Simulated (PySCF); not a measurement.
Electrostatic solvation of a mixed set.

Computed with PySCF at PBE0/pcSseg-1, non-relativistic, each on one gas-phase PBE0-D3(BJ)/def2-SVP geometry that isn't relaxed in the solvent. The solvent is an IEF-PCM continuum (cavity from Bondi-type radii × 1.2). The model holds no explicit solvent molecules, cavitation or dispersion. Spin–orbit coupling is left out although an atom past zinc is present.

Question: Order them by E(solvent) − E(gas) in chloroform (ε = 4.711), most negative first (kcal/mol).
A. `[CH3:1][CH2:2][C@:3]12[CH2:4][C@:5]([B:6]([OH:7])[OH:8])([CH2:9]1)[CH2:10]2` with C1–C2–C3–C4 -179°, C4–C5–B6–O7 -164°, C5–B6–O7–H -179°, C5–B6–O8–H -2°
B. `[F:1][C:2]([F:3])([F:4])[CH2:5][C@H:6]1[CH2:7][CH2:8][O:9][BH:10][O:11]1` with C2–C5–C6–C7 169°, C5–C6–C7–C8 173°, C6–C7–C8–O9 -53°, C7–C8–O9–B10 28°, C8–O9–B10–O11 0°
C. `[CH2:1]=[CH:2][PH:3][C:4]([CH3:5])([CH3:6])[CH2:7][CH3:8]` with C1–C2–P3–C4 -111°, C2–P3–C4–C5 51°, P3–C4–C7–C8 -175°
D. `[Se:1]=[PH:2]1[CH2:3][CH2:4][CH2:5][CH2:6][CH2:7][CH2:8]1` with Se1–P2–C3–C4 78°, P2–C3–C4–C5 89°, C3–C4–C5–C6 -72°, C4–C5–C6–C7 59°

Answer: D (-6.3), B (-5.0), A (-4.6), C (-2.1).

```csv
SMILES,charge,ΔE (kcal/mol),polarisation term (kcal/mol),HOMO shift (eV),dipole gas (D),dipole solvent (D),atoms
[Se]=[PH]1CCCCCC1,0,-6.3,-7.6,-0.31,5.15,6.74,21
FC(F)(F)C[C@H]1CCOBO1,0,-5.0,-5.6,+0.15,3.99,4.79,19
CC[C@]12C[C@](B(O)O)(C1)C2,0,-4.6,-4.9,+0.07,1.31,1.66,23
C=CPC(C)(C)CC,0,-2.1,-2.3,-0.05,1.37,1.71,23
```

The polarisation term is half the interaction of the solute with the induced surface charges.

Cost: 8 timed runs behind this (PBE0/pcSseg-1 NMR shielding; inputs of 19 to 23 atoms) took 40 to 90 s of wall time each (median 53 s), on one thread of various Arm Neoverse processors. The hosts were shared with other jobs.
